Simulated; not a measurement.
Neutral iridium, configuration [Xe] 4f14 5d7 6s2. Method: Dirac Kohn-Sham, revPBE, spin-unpolarised, spherical densities, point nucleus; open shells are shared between the two j in proportion to 2j + 1; computed with a radial shooting solver on a logarithmic mesh with Libxc functionals.

Normalised radial functions P(r) = r R(r) (large component), r in bohr:

r           5d3/2    5d5/2    6p1/2
0.003757   0.0003   0.0002   0.0076
0.006071   0.0011   0.0007   0.0137
0.009811   0.0036   0.0025   0.0243
0.01573    0.0113   0.0088   0.0404
0.02542    0.0340   0.0285   0.0580
0.04108    0.0905   0.0798   0.0574
0.06639    0.1915   0.1763   0.0073
0.1064     0.2648   0.2549  -0.0739
0.172      0.1059   0.1186  -0.0530
0.278     -0.2950  -0.2684   0.1034
0.4492    -0.3038  -0.3111   0.0526
0.726      0.3520   0.3041  -0.1901
1.164      0.8316   0.7990  -0.0856
1.881      0.6680   0.6785   0.3101
3.04       0.2901   0.3165   0.5148
4.912      0.0664   0.0809   0.4019
7.876      0.0067   0.0097   0.1805
12.73      0.0002   0.0003   0.0342

5d3/2: eigenvalue -7.849 eV, 2 radial nodes at r = 0.197, 0.579 bohr, <r> = 1.67 bohr, 90 % of the charge inside 2.64 bohr. 5d5/2: eigenvalue -6.625 eV, 2 radial nodes at r = 0.202, 0.593 bohr, <r> = 1.75 bohr, 90 % of the charge inside 2.78 bohr. 6p1/2 (empty): eigenvalue -1.602 eV, 4 radial nodes at r = 0.0693, 0.205, 0.497, 1.30 bohr, <r> = 4.26 bohr, 90 % of the charge inside 6.77 bohr.

Time and hardware: the run behind this took 0.23 s of wall time on one thread (processor not recorded).
